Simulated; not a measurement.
Reactions of CH$_{5}$AlO$_{2}$S, SMILES `C[O][Al]([OH])[SH]`.

Program: an electronic-structure code. Geometries: PBE0-D4/def2-TZVP. ΔE: electronic, gas phase. CCSD(T)/CBS adds triple-zeta CCSD(T) − MP2 to the extrapolated MP2 energy (def2 sets, frozen cores). This one scheme is used for every species. DFT in def2-TZVPP. def2 core potentials past Kr. For Ge, In, Sn outer-core shells are correlated without core-valence functions, which leaves a few kJ/mol of doubt a bond. Scalar relativity is left out up to krypton. Each species was taken in one conformer, which may not be the lowest.

```csv
reaction,MP2/CBS(def2) (kJ/mol),PBE-D4 (kJ/mol),CCSD(T)/CBS(def2) (kJ/mol)
`C[O][Al]([OH])[SH]` + `COB(O)O[SiH3]` → `[OH][Al]([SH])[O][SiH3]` + `COB(O)OC`,-42,-37,-42
`C[O][Al]([OH])[SH]` + `ClC[SiH2][GeH3]` → `C[O][Al]([OH])[CH2]Cl` + `S[SiH2][GeH3]`,48,40,47
`C[O][Al]([OH])[SH]` + `C[S][Sn][O][SiH3]` → `C[O][Al]([OH])[O][SiH3]` + `C[S][Sn][SH]`,-71,-64,-69
`C[O][Al]([OH])[SH]` + H₂S → `[OH][Al]([SH])[SH]` + CH₃OH,15,9,16
`C[O][Al]([OH])[SH]` + `[F][AlH][GeH3]` → `[OH][Al]([SH])[AlH][F]` + `C[O][GeH3]`,127,113,122
`C[O][Al]([OH])[SH]` + `N=CCO` → `[OH][AlH][SH]` + `COC(O)C=N`,169,153,161
`C[O][Al]([OH])[SH]` + `O[SiH2][SiH2]S` → `C[O][Al]([SH])[SH]` + `O[SiH2][SiH2]O`,-1,3,-2
`C[O][Al]([OH])[SH]` + CH₃NH₂ → `C[NH][Al]([OH])[SH]` + CH₃OH,41,39,41
`C[O][Al]([OH])[SH]` + `[CH3][In]([SiH3])[Cl]` → `C[O][Al]([OH])[SiH3]` + `[CH3][In]([SH])[Cl]`,40,30,35
`C[O][Al]([OH])[SH]` + `C[CH2][Ge][NH2]` → `C[CH2][Al]([OH])[SH]` + `C[O][Ge][NH2]`,30,17,30
```

Largest T1 diagnostic: 0.016, for `C[S][Sn][O][SiH3]`.

Wall-clock times of runs on species here (3 to 13 atoms): PBE-D4/def2-TZVPP single point (30 runs), 0.2 to 6 s each on 2 to 4 threads, plus one NVIDIA H100 GPU for 5 of the runs; PBE0-D4/def2-TZVP vibrational analysis (23 runs), 2.9 s to 10 min each on 2 to 4 threads, plus one NVIDIA H100 GPU for 2 of the runs. They ran on various AMD EPYC, Arm Neoverse and Intel Xeon processors (where recorded). Some hosts and some GPUs were shared, and the program was a development build.
